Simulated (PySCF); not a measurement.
Ionisation energy of Po(78+) by level of theory

Po(78+) [He] 2s2 2p2 (3P) → Po(79+) [He] 2s2 2p1 (2P), as a difference of total energies. Computed with PySCF 2.14 in an uncontracted even-tempered set (18 s from 62 bohr⁻², ratio 2.2; 13 p from 80 bohr⁻², ratio 2.2; 5 d from 290 bohr⁻², ratio 2.4; 5 f from 440 bohr⁻², ratio 2.4; 4 g from 660 bohr⁻², ratio 2.4), with the spin-free X2C one-electron Hamiltonian (Gaussian nucleus). Correlated levels: nothing frozen; virtual orbitals above 40 to 60 times the deepest correlated orbital energy dropped. The calculations carry no spin-orbit coupling.

```tsv
method	ionisation energy (eV)
UHF	23117.3
MP2 (all electrons)	23117.6
SCS-MP2 (all electrons)	23117.3
CCSD (all electrons)	23117.5
CCSD(T) (all electrons)	23117.5
```

Spin-orbit coupling is strong in these open shells (close to jj coupling). The scalar numbers leave it out and a first-order estimate fails, so it can dominate the gap to the real levels.

For this ion Breit and QED terms and the two-electron picture change, all absent here, outweigh the differences among the correlated methods.

For comparison: 24860 ± 120 eV (theoretical estimate listed by NIST; NIST Atomic Spectra Database, ionization energies).
